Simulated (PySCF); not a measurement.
# `C=CCNN(C)CC`: 4 charge schemes on one density

Species: C6H14N2.
Z-matrix (Å and degrees, GFN2-xTB geometry), rows numbered from 1:
```
C 
C   1  1.3190
C   2  1.4954  1  124.65
N   3  1.4531  2  110.41  1  -129.98
N   4  1.4152  3  112.54  2  -179.46
C   5  1.4489  4  108.99  3  -145.77
C   5  1.4559  4  113.22  3    87.63
C   7  1.5233  5  112.08  4  -165.19
H   1  1.0768  2  121.98  3  -178.50
H   1  1.0772  2  121.69  3     1.11
H   2  1.0830  1  120.29  3   178.92
H   3  1.0922  2  110.81  1   -11.48
H   3  1.1070  2  108.31  1   106.53
H   4  1.0244  3  110.61  2   -53.51
H   6  1.0875  5  109.23  4   165.35
H   6  1.1008  5  112.69  4   -73.19
H   6  1.0870  5  107.83  4    46.97
H   7  1.0944  5  107.32  4   -46.26
H   7  1.1074  5  111.22  4    71.57
H   8  1.0876  7  109.72  5   169.30
H   8  1.0867  7  109.74  5    49.61
H   8  1.0864  7  111.33  5   -70.90
```

Density: PBE0/pcSseg-1 (PySCF); schemes: Mulliken, IAO, Hirshfeld and ESP-fitted. One conformer (not necessarily the lowest) at the GFN2-xTB geometry, without solvent, vibrations or thermal averaging.

Question: Atoms with like bonding are taken together and averaged. Do the Mulliken, IAO, Hirshfeld and ESP-fitted schemes agree on where the charge is highest?

Answer: All schemes agree: Mulliken H14 (+0.162); IAO H14 (+0.210); Hirshfeld H14 (+0.094); ESP-fitted H14 (+0.283).

Question: At which atom do the 4 schemes differ most?

Answer: At N5: from -0.457 (Mulliken) to -0.051 e (Hirshfeld), 0.406 e apart.

Question: Tabulate the Mulliken, IAO, Hirshfeld and ESP-fitted charges.

Answer: In e; atoms taken as equivalent share a row and are averaged (×n: the atom named and its like, n in all):

| atom | environment | Mulliken | IAO | Hirshfeld | ESP-fitted |
| --- | --- | --- | --- | --- | --- |
| C1 | terminal =CH2 carbon | -0.149 | -0.316 | -0.103 | -0.461 |
| C2 | alkene CH carbon | -0.258 | -0.129 | -0.040 | -0.093 |
| C3 | sp3 carbon bound to nitrogen | +0.059 | -0.145 | -0.035 | -0.065 |
| N4 | hydrazine nitrogen | -0.350 | -0.325 | -0.118 | -0.452 |
| N5 | hydrazine nitrogen | -0.457 | -0.172 | -0.051 | -0.114 |
| C6 | N-methyl carbon | -0.057 | -0.304 | -0.083 | -0.407 |
| C7 | sp3 carbon bound to nitrogen | -0.090 | -0.151 | -0.031 | +0.058 |
| C8 | methyl carbon | -0.273 | -0.422 | -0.120 | -0.345 |
| H9 | vinylic hydrogen | +0.115 | +0.151 | +0.046 | +0.181 |
| H10 | vinylic hydrogen | +0.110 | +0.145 | +0.045 | +0.198 |
| H11 | vinylic hydrogen | +0.102 | +0.137 | +0.043 | +0.140 |
| H12/H13 | methylene hydrogen | +0.114 | +0.129 | +0.033 | +0.106 |
| H14 | N–H hydrogen | +0.162 | +0.210 | +0.094 | +0.283 |
| H15/H16/H17 | methyl hydrogen | +0.102 | +0.134 | +0.036 | +0.149 |
| H18/H19 | methylene hydrogen | +0.103 | +0.115 | +0.028 | +0.060 |
| H20/H21/H22 | methyl hydrogen | +0.116 | +0.143 | +0.041 | +0.099 |

Mean size of the charges over all atoms: IAO 0.179 e, ESP-fitted 0.176 e, Mulliken 0.148 e, Hirshfeld 0.053 e. Each set sums to the total charge, 0, to within 0.001 e. The ESP scheme is a least-squares fit of atom-centred charges to the potential on four shells outside the van der Waals surface, with the total charge fixed.

Some averages cover members that differ in this geometry: H12/H13, ESP-fitted +0.072 to +0.139; H15/H16/H17, IAO +0.102 to +0.162; H15/H16/H17, Mulliken +0.071 to +0.122; H15/H16/H17, ESP-fitted +0.125 to +0.170 e.

Question: How many electrons does the ESP-fitted scheme count on C7?

Answer: Z − q = 6 − (+0.058) = 5.942.

Question: How closely do the schemes follow one another over all atoms?

Answer: Correlation coefficient and root-mean-square difference: IAO with Hirshfeld 0.99, 0.138 e; Hirshfeld with ESP-fitted 0.96, 0.160 e; IAO with ESP-fitted 0.93, 0.077 e; Mulliken with Hirshfeld 0.84, 0.131 e; Mulliken with IAO 0.83, 0.110 e; Mulliken with ESP-fitted 0.75, 0.145 e.

Question: Sum the charges by element.

Answer: 
```csv
element,atoms,Mulliken,IAO,Hirshfeld,ESP-fitted
C,6,-0.767,-1.468,-0.411,-1.313
N,2,-0.807,-0.497,-0.169,-0.566
H,14,+1.574,+1.964,+0.580,+1.879
```

The PBE0/pcSseg-1 NMR shielding run behind this (22 atoms in its input) needed 36 s of wall time on one thread of Arm Neoverse V1, with a peak memory of 0.86 GiB. The host was shared with other jobs, which can slow a run.
